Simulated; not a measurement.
Program: an electronic-structure code. Geometries: PBE0-D4/def2-TZVP. ΔE: electronic, gas phase. CCSD(T)/CBS adds triple-zeta CCSD(T) − MP2 to the extrapolated MP2 energy (def2 sets, frozen cores). This one scheme is used for every species. DFT in def2-TZVPP. Elements past krypton have def2 core potentials. For In outer-core shells are correlated without core-valence functions, which leaves a few kJ/mol of doubt a bond. One conformer a species, not always the lowest.

`C[CH](O)[InH][SH]` + H₂S → `[SH][InH][SH]` + `CCO`  (ligand exchange at the In–C bond)

`C[CH](O)[InH][SH]`:

```xyz
12

C     1.269    0.399    1.033
C     0.644   -0.012   -0.286
O     0.308    1.104   -1.090
In   -1.083   -1.357   -0.058
S    -2.965   -0.443   -1.233
H     0.563    0.942    1.670
H     2.130    1.054    0.859
H     1.610   -0.475    1.594
H     1.380   -0.567   -0.872
H    -0.276    1.680   -0.588
H    -1.380   -2.831    0.774
H    -2.200    0.506   -1.803
```

H₂S:

Z-matrix (Å, degrees):
```
S
H 1 1.341
H 1 1.341 2 92.3
```

`[SH][InH][SH]`:

Z-matrix (Å, degrees):
```
In
S 1 2.378
S 1 2.382 2 113.4
H 1 1.705 2 122.6 3 180.0
H 2 1.344 1 93.7 3 0.1
H 3 1.343 1 94.1 2 -179.9
```

`CCO`:

Cartesian coordinates in Å:
```
C 0.392 -0.718 -0.405
C -0.298 0.215 0.565
O -0.099 1.579 0.252
H 0.258 -1.760 -0.104
H 1.462 -0.505 -0.448
H -0.018 -0.611 -1.414
H 0.108 0.084 1.571
H -1.371 -0.020 0.619
H -0.435 1.736 -0.634
```

```csv
level,ΔE (kcal/mol),difference from CCSD(T)/CBS
ωB97X-V,-32.0,-0.8
ωB97M-V,-31.6,-0.4
B2PLYP,-32.3,-1.1
PBE,-30.3,0.9
r2SCAN,-31.7,-0.5
SCS-MP2/def2-TZVPP,-31.9,-0.7
CCSD/def2-TZVPP,-31.9,-0.7
CCSD(T)/def2-TZVPP,-30.9,0.3
HF/def2-QZVPP,-39.0,-7.8
CCSD/CBS(def2),-32.1,-0.9
CCSD(T)/CBS,-31.2,0
```

Largest T1 diagnostic among the species: 0.014.

From PBE to PBE0 (25 % exact exchange), in def2-TZVPP and without D4, ΔE moves by −2.4 kcal/mol. In def2-TZVPP, CCSD(T) changes the Hartree–Fock value by +8.1 kcal/mol (the triples alone add +1.0 kcal/mol) and MP2 changes it by +7.7 kcal/mol. The D4 term adds +1.5 kcal/mol with B3LYP and +0.9 kcal/mol with PBE0; it sums over pairs of atoms, weighted by their polarisabilities, and B3LYP, whose exchange is more repulsive, gets the larger term.

B3LYP here is the variant with VWN-RPA as its local correlation; programs differ in this.

CCSD(T)/CBS has its own doubt, a few kJ/mol and more with outer-core shells, so smaller differences from it don't rank the levels.

Wall times of runs on species here (3 to 12 atoms): PBE0-D4/def2-TZVPP single point (4 runs), 0.25 to 2.2 s each on 2 threads, plus one NVIDIA H100 GPU for one of the runs; wB97M-V/def2-TZVPP single point (4 runs), 0.7 to 8.5 s each on 2 threads, plus one NVIDIA H100 GPU for one of the runs; B97M-V/def2-TZVPP single point (3 runs), 0.55 to 6 s each on 2 threads; CCSD(T)/def2-QZVPP single point (2 runs), 8 to 11 s each on 2 threads, plus one NVIDIA H100 GPU for one of the runs; MP2/def2-QZVPP single point (2 runs), 4.8 to 15 s each on 2 threads, plus one NVIDIA H100 GPU for one of the runs; PBE0-D4/def2-TZVP vibrational analysis (3 runs), 2.9 to 87 s each on 2 threads. The processor was AMD EPYC 7R13 (where recorded). Some hosts and some GPUs were shared, and the program was a development build.
